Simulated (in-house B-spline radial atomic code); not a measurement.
Removal energies of one electron outside the [Xe] 4f14 core along the 69-electron series, with the parts due to correlation (partial-wave tail included) and to Breit and QED terms, both contained in the total; recoil is left out. Computed with a B-spline radial code for spherical atoms: frozen-core Dirac-Hartree-Fock with a screened correlation potential.

For ions that NIST doesn't list, the configuration is carried over from the isoelectronic series.

| ion | Z | removal energy of 5d3/2 (eV) | correlation part of 5d3/2 (eV) | Breit and QED part of 5d3/2 (eV) | removal energy of 5d5/2 (eV) | correlation part of 5d5/2 (eV) | Breit and QED part of 5d5/2 (eV) |
| --- | --- | --- | --- | --- | --- | --- | --- |
| Lr34+ | 103 | 1100.09 | 2.6178 | -0.79809 | 1075.4 | 2.4132 | -0.4934 |
| Rf35+ | 104 | 1153.88 | 2.6396 | -0.85342 | 1127.57 | 2.4284 | -0.53159 |
| Db36+ | 105 | 1208.88 | 2.6612 | -0.91101 | 1180.86 | 2.4432 | -0.57147 |
| Sg37+ | 106 | 1265.08 | 2.6827 | -0.97098 | 1235.28 | 2.4574 | -0.61307 |
| Bh38+ | 107 | 1322.47 | 2.7041 | -1.0333 | 1290.82 | 2.4713 | -0.65646 |
| Hs39+ | 108 | 1381.07 | 2.7254 | -1.0981 | 1347.48 | 2.4848 | -0.70164 |
| Mt40+ | 109 | 1440.87 | 2.7467 | -1.1655 | 1405.26 | 2.4979 | -0.7487 |
| Ds41+ | 110 | 1501.88 | 2.768 | -1.2353 | 1464.16 | 2.5106 | -0.79765 |
| Rg42+ | 111 | 1564.09 | 2.7894 | -1.3078 | 1524.18 | 2.5229 | -0.84848 |
| Cn43+ | 112 | 1627.52 | 2.8109 | -1.3829 | 1585.32 | 2.5349 | -0.90131 |
| Fl45+ | 114 | 1757.99 | 2.8544 | -1.5414 | 1710.95 | 2.5579 | -1.013 |
| Mc46+ | 115 | 1825.05 | 2.8765 | -1.6249 | 1775.43 | 2.569 | -1.072 |
| Lv47+ | 116 | 1893.33 | 2.8989 | -1.7113 | 1841.04 | 2.5797 | -1.1331 |
| Ts48+ | 117 | 1962.82 | 2.9217 | -1.8007 | 1907.75 | 2.5903 | -1.1964 |
| Og49+ | 118 | 2033.53 | 2.9449 | -1.8932 | 1975.59 | 2.6006 | -1.262 |

Cost: 15 timed runs behind this took 2.3 to 5.5 min of wall time each (median 3.6 min), on one thread (processor not recorded).
